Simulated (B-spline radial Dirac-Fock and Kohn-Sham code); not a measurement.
## Bk³⁺: scattering cross sections and density moments

System: berkelium as Bk³⁺, [Rn] 5f8.

Input of the calculation (task.json; shells as n, l, electrons):

```json
{"items": [{
  "Z": 97,
  "q": 3,
  "cfg": [[1, 0, 2], [2, 0, 2], [2, 1, 6], [3, 0, 2], [3, 1, 6], [3, 2, 10], [4, 0, 2], [4, 1, 6], [4, 2, 10], [4, 3, 14], [5, 0, 2], [5, 1, 6], [5, 2, 10], [5, 3, 8], [6, 0, 2], [6, 1, 6]],
  "A": 247,
  "rrms": 5.8153,
  "do": ["scatter"],
  "s": [0.0, 0.05, 0.1, 0.15, 0.2, 0.25, 0.3, 0.35, 0.4, 0.45, 0.5, 0.6, 0.7, 0.8, 0.9, 1.0, 1.1, 1.2, 1.4, 1.6, 1.8, 2.0, 2.5, 3.0, 3.5, 4.0, 5.0, 6.0],
  "pz": [0, 0.1, 0.2, 0.3, 0.4, 0.5, 0.6, 0.8, 1.0, 1.2, 1.4, 1.6, 1.8, 2.0, 2.5, 3.0, 4.0, 5.0, 7.0, 10.0, 15.0, 20.0, 30.0, 40.0, 60.0, 100.0],
  "hv_scatter": [1000, 2000, 10000, 30000, 50000, 100000, 500000, 1000000]
}]}
```

Launch: `python xray_run.py task.json out`

Calculated with an atomic code on a B-spline grid, using Dirac-Fock densities.

| Quantity | Value |
| --- | --- |
| Sum of ⟨r⟩ | 47.85 bohr |
| Sum of ⟨r²⟩ | 49.55 bohr² |
| Sum of ⟨1/r⟩ | 866.63 per bohr |
| Langevin diamagnetic susceptibility | -39.2 × 10⁻⁶ cm³/mol |
| Lamb shielding (α²/3)Σ⟨1/r⟩ | 15380 ppm |

Coherent scattering is the Thomson cross section weighted by f₀², without anomalous dispersion; incoherent scattering is Klein-Nishina weighted by S. The Lamb formula is the non-relativistic shielding expression. Electron correlation is left out.

```
hν (keV)  coherent (b)  incoherent (b)  incoherent per electron (b)
       1          5735          0.8075                      0.00859
       2          5361           2.666                       0.0284
      10          2435           15.98                        0.170
      30         715.2           30.41                        0.323
      50         347.9           35.58                        0.378
     100         114.8           37.91                        0.403
     500         6.506           26.32                        0.280
    1000         1.732           19.59                        0.208
```

Incoherent scattering overtakes coherent scattering between 100 and 500 keV.
